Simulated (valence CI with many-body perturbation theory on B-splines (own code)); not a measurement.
Results of a calculation; reference values are marked as such.
## Fr⁶⁺ in three bases

Level of theory: configuration interaction combined with many-body perturbation theory (CI+MBPT): three valence electrons over a frozen Dirac-Fock core [Xe] 4f14 5d10, radial functions for each j: 9 s, 9 p, 8 d, 6 f, 3 g, 1 h, with the one-electron correlation potential Σ1, the two-electron term Σ2, the three-electron term Σ3, Breit, model QED; selected CI, second order for the rest, scaled by the run's own slope (own B-spline code, finite nucleus).

With an open or low-lying f shell, different configurations can be misplaced against each other by up to about 5,000 cm⁻¹. No measured levels were compared; by estimate levels hold to about 250 cm⁻¹ or 0.2 % of their energy and the worst to 1 %, as in measured heavy ions of charge 2 to 7; those with d or f electrons hold less well. The list stops below the first excitations out of the core.

The reference run has the lowest level (6s^2 6p1/2) J=1/2 and an ionisation energy of 80.6767 eV. Its largest variational space holds 8972 state functions.

Levels are named by their leading jj configuration (3d3/2^4 stands for four electrons in 3d with j = 3/2), which in mixed levels can hold well under half, so a name can repeat and another be missing. Letters in brackets count levels of one name in rising energy.

Changed runs:
A. basis 6 s, 6 p, 5 d, 3 f, 1 g
B. basis 5 s, 5 p, 4 d, 2 f

Excitation energies of the reference run in cm⁻¹, and shifts in cm⁻¹:

| Level | Reference | A | B |
| --- | --- | --- | --- |
| (6s^2 6p3/2) J=3/2 | 54307 | -31 | -51 |
| (6s 6p1/2^2) J=1/2 | 117097 | -105 | -168 |
| (6s 6p1/2 6p3/2) J=3/2 [a] | 155859 | -193 | -450 |
| (6s 6p1/2 6p3/2) J=5/2 | 166995 | -122 | -226 |
| (6s 6p1/2 6p3/2) J=3/2 [b] | 181917 | -44 | +44 |
| (6s 6p1/2 6p3/2) J=1/2 | 189417 | +25 | +299 |
| (5f5/2 6s^2) J=5/2 | 201224 | +309 | +1668 |
| (5f7/2 6s^2) J=7/2 | 203281 | +313 | +1642 |
| (6s 6p3/2^2) J=5/2 | 214921 | -138 | -313 |
| (6s^2 6d3/2) J=3/2 | 224638 | +16 | +124 |
| (6s^2 6d5/2) J=5/2 | 237790 | +26 | +201 |
| (6s 6p3/2^2) J=1/2 | 245773 | +31 | +459 |
| Ionisation energy (eV) | 80.6767 | -0.0198 | -0.0620 |

Cost: 3 timed runs behind this needed 69 to 96 s of wall time each, on one thread of Arm Neoverse V2. The hosts were shared with other jobs, which can slow a run.
